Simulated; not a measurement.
Results of a calculation; reference values are marked as such.
Question: Isoelectronic series with 60 electrons, all held in the configuration [Kr] 4d10 4f13 5s1, which need not be the ground one along the series. Level of theory: Dirac Kohn-Sham, BLYP, spin-unpolarised, spherical densities, point nucleus; open shells fill j = l - 1/2 first (a radial shooting solver on a logarithmic mesh with Libxc functionals). Total energies (hartree) and mean radii <r> (bohr) (* marks an orbital that is empty in some or all of the ions):

ion    E (hartree)  5p3/2*  5p1/2*   5s1/2   4f7/2
Bi23+  -21365.3400  0.8136  0.7636  0.7412  0.4160
Pa31+  -26855.5076  0.6773  0.6280  0.6157  0.3451
Bh47+  -40599.9449  0.5082  0.4546  0.4511  0.2604
Mc55+  -49284.1637  0.4516  0.3934  0.3918  0.2326

Estimate the row of Es39+.

Answer: E (hartree) -33213.9851; 5p3/2* 0.5808; 5p1/2* 0.5301; 5s1/2 0.5233; 4f7/2 0.2964.

Timing: 5 timed runs behind this took 0.15 to 0.16 s of wall time each (median 0.15 s), on one thread (processor not recorded).
